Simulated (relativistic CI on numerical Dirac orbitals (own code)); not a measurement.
**Ts+: q coefficients and field-shift factors**

Computed by Dirac-Coulomb-Breit CI, orbitals from a KLI potential per configuration, valence Slater integrals scaled by 0.85, P86 correlation energy added to each configuration, derivatives by finite differences, QED left out (own radial code, finite nucleus).

Configuration list (outside the closed core [Rn] 5f14 6d10): 7s²7p⁴, 7s²7p³7d, 7s²7p³8s, 7s²7p²7d², 7s7p⁵, 7s²7p³8p, 7s²7p³8d, 7s²7p²6f². Levels of other configurations are missing.

With x = (α/α₀)² − 1 an excitation energy changes as ω = ω₀ + qx; K = 2q/ω₀ is the relative enhancement. Terms are leading LS components, so labels can repeat. The field-shift factor is F = δν/δ⟨r²⟩ for the transition from the lowest level.

Lowest level 7s²7p⁴ ³P2.

| Level | ω₀ (cm⁻¹) | q (cm⁻¹) | K | F (GHz/fm²) |
| --- | --- | --- | --- | --- |
| 7s²7p⁴ ¹S0 | 8773.6 | -184.8 | -0.0421 | 10.4 |
| 7s²7p³8s ³P°2 | 46626.1 | -58950 | -2.53 | 591 |
| 7s²7p³8s ¹P°1 | 49778.9 | -52180 | -2.1 | 512 |
| 7s²7p³8p ³P1 | 66226.7 | -44710 | -1.35 | 297 |
| 7s²7p³7d ³D°2 | 66376.7 | -20550 | -0.619 | 218 |
| 7s²7p³8p ³D2 | 66880.7 | -44240 | -1.32 | 296 |
| 7s²7p³7d ³F°4 | 67835.7 | -22400 | -0.66 | 230 |
| 7s²7p³7d ³F°3 | 68033.5 | -20100 | -0.591 | 216 |
| 7s²7p³7d ³P°1 | 69377.6 | -19150 | -0.552 | 209 |
| 7s²7p³7d ³P°0 | 69456.7 | -19360 | -0.557 | 213 |
| 7s²7p³7d ³P°2 | 70506.6 | -21310 | -0.604 | 215 |
| 7s²7p⁴ ³P1 | 72013.8 | 139400 | 3.87 | -392 |
| 7s²7p³7d ³D°3 | 74910.8 | -25870 | -0.691 | 237 |

Correlation outside the listed configurations is missing or only estimated: errors of thousands of cm⁻¹ between configurations and terms are usual at this charge. Rates and lifetimes follow the computed energies and can be off by large factors. The fine structure of a lone outer electron comes out too small, for d and f at times inverted, and misplaced configurations move strength between like terms.
